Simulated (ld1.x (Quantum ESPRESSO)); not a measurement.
Reading a pseudo-wave (thorium)

Columns: radius, all-electron u(r) and pseudo u(r) of the 5f shell (level -2.79 eV) of thorium in the configuration [Xe] 4f14 5d10 6s2 5f0 6p6 6d3 7s1 7p0; revPBE, scalar-relativistic, TM scheme, ld1.x (Quantum ESPRESSO) 7.5.

```tsv
r (bohr)	all-electron	pseudo
0.200	0.3649	-0.0107
0.400	0.1540	-0.1294
0.600	-0.3396	-0.4104
0.800	-0.6665	-0.6917
1.000	-0.8053	-0.8242
1.200	-0.8262	-0.8320
1.400	-0.7875	-0.7878
1.600	-0.7221	-0.7221
1.800	-0.6472	-0.6472
2.000	-0.5721	-0.5721
2.200	-0.5016	-0.5016
2.400	-0.4379	-0.4379
2.600	-0.3818	-0.3818
2.800	-0.3329	-0.3329
3.000	-0.2906	-0.2906
3.200	-0.2542	-0.2542
3.400	-0.2229	-0.2229
3.600	-0.1959	-0.1959
3.800	-0.1726	-0.1726
4.000	-0.1523	-0.1523
4.200	-0.1347	-0.1347
4.400	-0.1192	-0.1192
4.600	-0.1057	-0.1057
4.800	-0.0938	-0.0938
5.000	-0.0833	-0.0833
5.200	-0.0740	-0.0740
```

Task: How many radial nodes do the two functions have?

Result: The all-electron 5f function has n − l − 1 = 1; the pseudo-wave has 0, since the states of the same l below it are removed with the core.

Task: At about which radius was the pseudo-wave matched?

Result: 1.55 bohr, where the columns begin to agree (steps of 0.20 bohr).

Task: Is the pseudo-wave norm-conserving?

Result: Yes: the TM scheme keeps the norm inside the radius equal to the all-electron one, which fixes the energy derivative of the logarithmic derivative at the level.

The calculation behind this took 2.8 s of wall time on one thread (processor not recorded).
